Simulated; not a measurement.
The table gives one normalised radial function P(r) = r R(r) of Cm2+ in [Rn] 5f8 (r in bohr). Method: non-relativistic Kohn-Sham, PBE, spin-polarised, spherical densities, point nucleus; open shells are filled with parallel spins first (spin-orbit coupling, left out, can overturn this in heavy ions); relativity is left out, which matters for an element this heavy; computed with a radial shooting solver on a logarithmic mesh with Libxc functionals.

r         P
0.001712   0.0000
0.002302   0.0000
0.003095   0.0000
0.004161   0.0000
0.005594   0.0000
0.007521   0.0000
0.01011    0.0001
0.01359    0.0004
0.01828    0.0013
0.02457    0.0037
0.03304    0.0101
0.04442    0.0257
0.05972    0.0607
0.08029    0.1303
0.108      0.2464
0.1451     0.3954
0.1951     0.5082
0.2623     0.4633
0.3527     0.1662
0.4742    -0.3290
0.6376    -0.7961
0.8572    -0.9945
1.152     -0.8889
1.549     -0.6336
2.083     -0.3724
2.801     -0.1777
3.766     -0.0662
5.063     -0.0171

Which n and l does it have? It may be an empty orbital.

Answer. n = 5, l = 3: the number of nodes gives n - l - 1 = 1, the rise at small r (about r^(l+1)) gives l, and the extent must fit the shell. The curve is that of 5f down; the table hardly tells the two spins apart. 5f down: eigenvalue -20.545 eV, 1 radial node at r = 0.393 bohr, <r> = 1.18 bohr, 90 % of the charge inside 1.89 bohr.

The run behind this took 0.27 s (wall time) on one thread (processor not recorded).
